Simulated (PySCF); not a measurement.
# Finite-field polarisability of O(2+) (oxygen, charge +2)

[He] 2s2 2p2, high-spin 3P determinant. Computed with PySCF 2.14 in def2-TZVPPD (6s4p3d1f, 40 functions), with the non-relativistic Hamiltonian (point nucleus). Frozen: 1s2. Energy changes in a uniform field (μhartree):

```json
{"axis": "x", "F (au)": "0.01", "HF": "-95.370", "MP2": "-87.514", "CCSD": "-86.948", "CCSD(T)": "-86.945"}
{"axis": "x", "F (au)": "0.02", "HF": "-381.457", "MP2": "-350.092", "CCSD": "-347.805", "CCSD(T)": "-347.791"}
{"axis": "y", "F (au)": "0.011", "HF": "-104.598", "MP2": "-99.670", "CCSD": "-97.953", "CCSD(T)": "-97.903"}
{"axis": "y", "F (au)": "0.022", "HF": "-418.371", "MP2": "-398.680", "CCSD": "-391.805", "CCSD(T)": "-391.604"}
```

By symmetry the remaining axis equals y.

Q: Derive α along x at CCSD(T) from the two fields.

A: With ΔE = −αF²/2 − γF⁴/24, α = −(16 ΔE(F) − ΔE(2F))/(6F²) = 1.739 bohr³.

Q: And the mean polarisability at each level?

A: The components xx, yy, zz at CCSD(T) are 1.739, 1.618, 1.618, the third axis being equal by symmetry to one of the two computed. Means: HF 1.788, MP2 1.682, CCSD 1.659, CCSD(T) 1.658 bohr³.
